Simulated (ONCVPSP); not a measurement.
**Pseudopotential generation for polonium (Po): ONCV, LDA (Perdew-Wang 92), scalar-relativistic.**

| Property | Result |
| --- | --- |
| Element | Po (Z = 84) |
| Generator | ONCVPSP 4.0.1 |
| Type | optimised norm-conserving Vanderbilt (ONCV) |
| Functional | LDA (Perdew-Wang 92) |
| Relativity | scalar-relativistic |
| Frozen core | [Xe] |
| Valence charge | 30 |
| Reference configuration | 4f14 5d10 6s1.75 6p4.25 |
| Partial waves | 6s: rc 1.80 bohr, ncon 4, nbas 9, qcut 2.8 1/bohr, 2 projectors, debl 0.7 Ha; 6p: rc 2.15 bohr, ncon 4, nbas 8, qcut 4.2 1/bohr, 2 projectors, debl 3.4 Ha; 5d: rc 1.35 bohr, ncon 4, nbas 9, qcut 10 1/bohr, 3 projectors, debl 3.8 Ha; 4f: rc 0.60 bohr, ncon 4, nbas 8, qcut 31.3 1/bohr, 2 projectors, debl 1.4 Ha |
| Local potential | polynomial inside 0.45 bohr (lpopt 5, dvloc0 -1 Ha) |
| Core correction | Teter function, fcfact 3.5, rcfact 1.4 |

In the f channel the program set the typed energies aside and used -6.391, 0.250 Ha.

All-electron outer shells of the reference configuration (LDA (PZ), scalar-relativistic, ld1.x):

```json
{"shell": "4f", "level (eV)": "-173.93", "outermost node (bohr)": "–", "outermost maximum (bohr)": "0.34"}
{"shell": "5s", "level (eV)": "-172.56", "outermost node (bohr)": "0.43", "outermost maximum (bohr)": "0.76"}
{"shell": "5p", "level (eV)": "-106.70", "outermost node (bohr)": "0.47", "outermost maximum (bohr)": "0.83"}
{"shell": "5d", "level (eV)": "-33.73", "outermost node (bohr)": "0.50", "outermost maximum (bohr)": "0.99"}
{"shell": "6s", "level (eV)": "-17.45", "outermost node (bohr)": "0.96", "outermost maximum (bohr)": "1.79"}
{"shell": "6p", "level (eV)": "-5.98", "outermost node (bohr)": "1.11", "outermost maximum (bohr)": "2.30"}
```

Results:

```
Cutoffs needed             : 404 Ha and 439 Ha (the cutoffs (Ha) at which the residual kinetic energy of the hardest occupied pseudo-wave falls to 1 and 0.1 mHa per electron)
Ghost test                 : ghosts flagged at negative energy: s at -2015.1 eV, s at -569.3 eV, p at -1406.3 eV, p at -154.3 eV; GHOST(+) flagged for d at 244.8 eV; a true bound ghost makes a file unfit for plane-wave use
Largest excitation error   : -13 meV (all-electron minus pseudo) for 4f14 5d10 6s2 6p2, out of 4 test configurations
rms error of d²Exc/dni dnj : 9.74 mHa without and 7.50 mHa with the model core
```

Generation and tests took about 5.1 s on one core of a shared server CPU.
